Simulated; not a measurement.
Basis sets compared for Si(amdMe)2 (C8H18N4Si). Total charge 0; singlet. Geometry PBE-D4/def2-SVP. The program on 2 threads of AMD EPYC 7R13 on a shared host and a share (18 GiB) of an NVIDIA H100 80GB HBM3; times are rough, and most runs start from earlier orbitals.

```xyz
31

Si   -0.1095    0.4532    1.1099
N     1.5005    1.3995    0.1229
C     2.1803    2.6657    0.0687
C     2.1057    0.2179    0.0777
C     3.5571   -0.0451   -0.2060
N     1.2236   -0.7293    0.4524
C     1.4549   -2.1462    0.4869
H     3.0315    2.7578    0.7846
H     1.4633    3.4740    0.3189
H     2.5804    2.8908   -0.9482
H     4.1203   -0.1873    0.7423
H     4.0218    0.7939   -0.7566
H     3.6831   -0.9711   -0.8011
H     0.5438   -2.6433    0.8703
H     2.3055   -2.4390    1.1462
H     1.6565   -2.5699   -0.5246
N    -1.5920   -1.0204    0.8052
C    -2.3366   -2.0149    1.5294
C    -2.0987   -0.2462   -0.1478
C    -3.4609   -0.3540   -0.7716
N    -1.2292    0.7533   -0.3947
C    -1.3670    1.7791   -1.3902
H    -3.3116   -1.6515    1.9330
H    -1.7377   -2.3554    2.3985
H    -2.5532   -2.9183    0.9113
H    -4.1671    0.3586   -0.2918
H    -3.8777   -1.3726   -0.6630
H    -3.4247   -0.1001   -1.8494
H    -0.4971    2.4591   -1.3185
H    -2.2900    2.3930   -1.2676
H    -1.3754    1.3686   -2.4268
```

B3LYP takes the VWN-RPA correlation. Single mean-field runs in def2-TZVP are fitted with def2-universal-jkfit.

Binding counts from free atoms (Si triplet, N quartet, C triplet, H doublet) in the same basis, without a counterpoise term.

```json
{"level": "PBE-D4/def2-SVP", "functions": "276", "energy (Eh)": "-822.9310", "HOMO (eV)": "-3.57", "LUMO (eV)": "-0.50", "binding per atom (eV)": "4.35", "wall time": "4.9 s"}
{"level": "B3LYP-D4/6-31G", "functions": "157", "energy (Eh)": "-824.0730", "HOMO (eV)": "-4.24", "LUMO (eV)": "0.39", "binding per atom (eV)": "4.05", "wall time": "9.5 s"}
{"level": "PBE0-D4/def2-SVP", "functions": "276", "energy (Eh)": "-823.0079", "HOMO (eV)": "-4.48", "LUMO (eV)": "0.40", "binding per atom (eV)": "4.26", "wall time": "7 s"}
```

Estimate the rows for PBE-D4/def2-TZVP (with forces), B3LYP-D4/def2-TZVP, PBE0-D4/def2-TZVP.


| level | functions | energy (Eh) | HOMO (eV) | LUMO (eV) | binding per atom (eV) | wall time |
| --- | --- | --- | --- | --- | --- | --- |
| PBE-D4/def2-TZVP (with forces) | 517 | -823.6109 | -3.76 | -0.69 | 4.30 | 6.5 s |
| B3LYP-D4/def2-TZVP | 517 | -824.4866 | -4.49 | -0.01 | 4.18 | 8.5 s |
| PBE0-D4/def2-TZVP | 517 | -823.6772 | -4.63 | 0.21 | 4.21 | 6.5 s |
